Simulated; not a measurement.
Values are calculated unless marked as measured or tabulated.
The radium ion Ra63+, configuration [Ar] 3d7. Level of theory: Dirac Kohn-Sham, relativistic LDA (MacDonald-Vosko exchange, VWN5 correlation), spin-unpolarised, spherical densities, finite nucleus; open shells fill j = l - 1/2 first; Fermi nuclear charge, rms radius 5.7211 fm (a radial shooting solver on a logarithmic mesh with Libxc functionals).

Unscreened Slater integrals over Kohn-Sham orbitals (hartree). Large and small components are both included. Empty in this configuration: 4s1/2.

| integral | value |
|---|---|
| F0(3d5/2,3d5/2) | 6.4303 |
| F2(3d5/2,3d5/2) | 3.3241 |
| F4(3d5/2,3d5/2) | 2.1503 |
| F0(3d5/2,3d3/2) | 6.5359 |
| F2(3d5/2,3d3/2) | 3.3550 |
| G2(3d5/2,3d3/2) | 3.2607 |
| G4(3d5/2,3d3/2) | 2.1078 |
| F0(3d5/2,3p3/2) | 5.9473 |
| F2(3d5/2,3p3/2) | 2.8333 |
| G1(3d5/2,3p3/2) | 2.9478 |
| G3(3d5/2,3p3/2) | 1.9888 |
| F0(3d5/2,3p1/2) | 6.2975 |
| G3(3d5/2,3p1/2) | 2.2505 |
| F0(3d5/2,4s1/2) | 3.7765 |
| G2(3d5/2,4s1/2) | 0.37304 |
| F0(3d3/2,3d3/2) | 6.6495 |
| F2(3d3/2,3d3/2) | 3.3952 |
| F0(3d3/2,3p3/2) | 6.0297 |
| F2(3d3/2,3p3/2) | 2.8182 |
| G1(3d3/2,3p3/2) | 2.8652 |
| G3(3d3/2,3p3/2) | 1.9319 |
| F0(3d3/2,3p1/2) | 6.3978 |
| G1(3d3/2,3p1/2) | 3.4704 |
| F0(3d3/2,4s1/2) | 3.8022 |
| G2(3d3/2,4s1/2) | 0.36740 |
| F0(3p3/2,3p3/2) | 5.6719 |
| F2(3p3/2,3p3/2) | 2.8109 |
| F0(3p3/2,3p1/2) | 5.9524 |
| G2(3p3/2,3p1/2) | 2.7909 |
| F0(3p3/2,4s1/2) | 3.6941 |
| G1(3p3/2,4s1/2) | 0.39499 |
| F0(3p1/2,3p1/2) | 6.3013 |
| F0(3p1/2,4s1/2) | 3.7774 |
| G1(3p1/2,4s1/2) | 0.39909 |
| F0(4s1/2,4s1/2) | 3.0320 |

Run time: the calculation behind this took 0.1 s (wall time) on one thread (processor not recorded).
